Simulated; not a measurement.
Someone proposes this structure and relaxes it. [C4H11Ge]+, multiplicity 1.

```xyz
16

C     -1.0677     1.4070     0.0751
C     -0.6072     0.0022    -0.0671
C     -1.1500    -0.9855     0.9011
C      0.2548    -0.4029    -1.0764
Ge     2.1702    -0.1416    -0.1826
H     -2.0913     1.5419    -0.3250
H     -0.4406     2.0530    -0.5071
H     -1.0863     1.7367     1.1070
H     -0.5380    -1.8483     1.0080
H     -2.0764    -1.3567     0.5150
H     -1.3182    -0.5405     1.8971
H      0.2396    -1.4452    -1.3428
H      0.3181     0.2858    -1.9603
H      2.1931    -1.1965     0.8932
H      3.0626    -0.3873    -1.3229
H      2.1373     1.2779     0.3877
```
Charge +1, spin multiplicity 1.

**Question.** Where does a relaxation with PBE0/def2-TZVP, unrestricted take it?

**Answer.** After 16 energy evaluations the energy has fallen by 4.21 kcal/mol and the intended bonds are there. The end point (Cs): minimum.

Final geometry:
```xyz
16

C     -1.0464     1.3862     0.0621
C     -0.6060    -0.0124    -0.0952
C     -1.1254    -1.0134     0.8552
C      0.2585    -0.3807    -1.1223
Ge     2.1002    -0.1011    -0.1065
H     -2.1206     1.4143    -0.1683
H     -0.5365     2.0790    -0.6048
H     -0.9632     1.7183     1.1003
H     -0.6607    -1.9921     0.7508
H     -2.2003    -1.1211     0.6531
H     -1.0567    -0.6614     1.8877
H      0.3275    -1.4385    -1.3715
H      0.3831     0.3129    -1.9526
H      2.0660    -1.0537     1.0841
H      3.0339    -0.5132    -1.2388
H      2.1465     1.3769     0.2666
```

No other multiplicity that converged ends lower. At the end point <S²> = 0.00. Bonds are judged by distance (1.2 times the sum of covalent radii, 1.32 for bridging hydrogen, 1.5 where pieces are held stiffly; atoms across a flat four-ring of two O, N, S or halogen bridges, and doubly bridged s-block atoms, are not joined).
